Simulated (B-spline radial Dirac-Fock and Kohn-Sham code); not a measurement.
Compton profile of Bh⁹²⁺

System: bohrium as Bh⁹²⁺, configuration [Ne] 3s2 3p3 (predicted ground configuration).

Input file task.json (cfg lists n, l and occupation; rrms is the nuclear radius in fm):

```json
{"items": [{
  "Z": 107,
  "q": 92,
  "cfg": [[1, 0, 2], [2, 0, 2], [2, 1, 6], [3, 0, 2], [3, 1, 3]],
  "A": 270,
  "rrms": 5.9733,
  "do": ["scatter"],
  "s": [0.0, 0.08, 0.09, 0.11, 0.13, 0.15, 0.18, 0.21, 0.25, 0.29, 0.34, 0.41, 0.48, 0.56, 0.67, 0.79, 0.93, 1.1, 1.29, 1.53, 1.8, 2.12, 2.51],
  "pz": [0, 0.1, 0.14, 0.21, 0.3, 0.43, 0.61, 0.88, 1.3, 1.8, 2.6, 3.7, 5.4, 7.7, 11.0, 16.0, 23.0, 33.0, 47.0, 68.0, 97.0],
  "hv_scatter": [1000, 5000, 10000, 30000, 100000, 200000, 500000, 1000000]
}]}
```

Command: `python xray_run.py task.json out`

The computed values come from a radial atomic solver: the impulse approximation on configuration-average Dirac-Fock orbitals. pz is in atomic units of momentum; subshell profiles are per electron, for a selection of subshells; open shells are spread over both j values by their weights.

| pz | J total | J 2p3/2 | J 3s1/2 | J 3p3/2 |
| --- | --- | --- | --- | --- |
| 0 | 0.2878 | 0.0125 | 0.0423 | 0.0282 |
| 0.88 | 0.2871 | 0.0125 | 0.0420 | 0.0282 |
| 1.3 | 0.2864 | 0.0125 | 0.0417 | 0.0282 |
| 1.8 | 0.2851 | 0.0125 | 0.0411 | 0.0282 |
| 2.6 | 0.2822 | 0.0125 | 0.0398 | 0.0281 |
| 3.7 | 0.2765 | 0.0125 | 0.0374 | 0.0280 |
| 5.4 | 0.2645 | 0.0125 | 0.0326 | 0.0276 |
| 7.7 | 0.2430 | 0.0125 | 0.0250 | 0.0260 |
| 11 | 0.2065 | 0.0123 | 0.0148 | 0.0216 |
| 16 | 0.1542 | 0.0118 | 0.00595 | 0.0125 |
| 23 | 0.1063 | 0.0103 | 0.00367 | 0.00385 |
| 33 | 0.07002 | 0.00721 | 0.00299 | 0.00157 |
| 47 | 0.03865 | 0.00357 | 0.000889 | 0.00132 |
| 68 | 0.01688 | 0.00105 | 0.000134 | 0.000473 |
| 97 | 0.007193 | 0.000210 | 0.000111 | 9.33e-05 |

J(0) = 0.2878. The 3s1/2 subshell gives the largest part, 29 %.

Mean momentum ⟨p⟩ by subshell (a.u.): 1s1/2 156, 2s1/2 55.5, 2p1/2 70.6, 2p3/2 50.2, 3s1/2 28.4, 3p1/2 33.4, 3p3/2 27.5.
